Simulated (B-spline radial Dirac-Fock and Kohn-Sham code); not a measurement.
# Electron momentum distribution of Fm³⁴⁺: Compton profiles

System: the Fm³⁴⁺ ion in the configuration [Kr] 4d10 4f14 5s2 5p4.

The run's input, task.json:

```json
{"items": [{
  "Z": 100,
  "q": 34,
  "cfg": [[1, 0, 2], [2, 0, 2], [2, 1, 6], [3, 0, 2], [3, 1, 6], [3, 2, 10], [4, 0, 2], [4, 1, 6], [4, 2, 10], [4, 3, 14], [5, 0, 2], [5, 1, 4]],
  "A": 257,
  "rrms": 5.8852,
  "do": ["scatter"],
  "s": [0.0, 0.06, 0.07, 0.09, 0.11, 0.13, 0.16, 0.2, 0.24, 0.3, 0.37, 0.45, 0.55, 0.68, 0.83, 1.02, 1.25, 1.53, 1.87, 2.3, 2.82, 3.46, 4.24],
  "pz": [0, 0.1, 0.2, 0.3, 0.4, 0.5, 0.6, 0.8, 1.0, 1.2, 1.4, 1.6, 1.8, 2.0, 2.5, 3.0, 4.0, 5.0, 7.0, 10.0, 15.0, 20.0, 30.0, 40.0, 60.0, 100.0],
  "hv_scatter": [1000, 2000, 8047.8, 10000, 17479.3, 30000, 50000, 500000]
}]}
```

Command: `python xray_run.py task.json out`

Method: the impulse approximation on Dirac-Fock orbitals of the configuration average with a finite nucleus. Computed with a radial B-spline solver. pz is in atomic units of momentum; subshell profiles are per electron, for a selection of subshells; open shells are spread over both j values by their weights.

```
 pz   J total   J 2p1/2   J 4d3/2   J 5s1/2   J 5p3/2
  0     3.144    0.0111    0.0504     0.173     0.122
0.3     3.137    0.0111    0.0504     0.170     0.122
0.4     3.132    0.0111    0.0504     0.168     0.122
0.5     3.126    0.0111    0.0504     0.165     0.122
0.6     3.117    0.0111    0.0504     0.162     0.122
0.8     3.097    0.0111    0.0504     0.154     0.122
  1     3.070    0.0111    0.0504     0.144     0.121
1.2     3.038    0.0111    0.0504     0.133     0.120
1.4     3.001    0.0111    0.0504     0.122     0.118
1.6     2.959    0.0111    0.0504     0.110     0.115
1.8     2.912    0.0111    0.0504    0.0974     0.111
  2     2.862    0.0111    0.0504    0.0857     0.106
2.5     2.724    0.0111    0.0503    0.0599    0.0906
  3     2.580    0.0111    0.0501    0.0414    0.0719
  4     2.314    0.0111    0.0491    0.0257    0.0372
  5     2.101    0.0111    0.0467    0.0242    0.0188
  7     1.724    0.0111    0.0368    0.0169    0.0142
 10     1.155    0.0110    0.0176   0.00422   0.00622
 15    0.6019    0.0107   0.00327   0.00281   0.00170
 20    0.3501    0.0100   0.00221  0.000745   0.00113
 30    0.1437   0.00788   0.00136  0.000330  0.000148
 40   0.07083   0.00548  0.000465  0.000151  0.000118
 60   0.02385   0.00223  4.90e-05  1.40e-05  4.96e-05
100  0.005961  0.000383  1.43e-06  8.69e-06  4.42e-06
```

J(0) = 3.144. The 5s1/2 subshell gives the largest part, 11 %.

Mean momentum ⟨p⟩ by subshell (a.u.): 1s1/2 132, 2s1/2 46.8, 2p1/2 60.3, 2p3/2 45.6, 3s1/2 22.8, 3p1/2 27.1, 3p3/2 22.8, 3d3/2 27.3, 3d5/2 26.1, 4s1/2 12.4, 4p1/2 14.0, 4p3/2 12.2, 4d3/2 13.9, 4d5/2 13.4, 4f5/2 14.9, 4f7/2 14.6, 5s1/2 7.23, 5p1/2 7.89, 5p3/2 7.21.
